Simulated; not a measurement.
Problem. These are the eigenvalues of the occupied orbitals of an atom or ion with whole-number occupations (eV). All-electron calculation, non-relativistic Kohn-Sham, LDA (Slater exchange, Perdew-Wang correlation), spin-unpolarised, spherical densities, point nucleus. Program: a radial shooting solver on a logarithmic mesh with Libxc functionals.

orbital  eigenvalue
1s        -116239.3
2s        -25532.65
2p        -25007.13
3s        -10415.78
3p        -10202.25
3d        -9860.322

Which element is it, and in what charge state? The configuration may be excited.

Solution. Z = 96, curium, charge +77: Cm77+ in [Ar] 3d1. The list shows which subshells hold electrons but not how many an open one holds; the 1s level, -4271.7 hartree, gives Z - s = 92.4 by -(Z - s)^2/2, which with screening narrows Z to a few neighbours, and the depths of the outer levels then fix element, charge and occupations together.

The run behind this needed 0.05 s of wall time on one thread (processor not recorded).
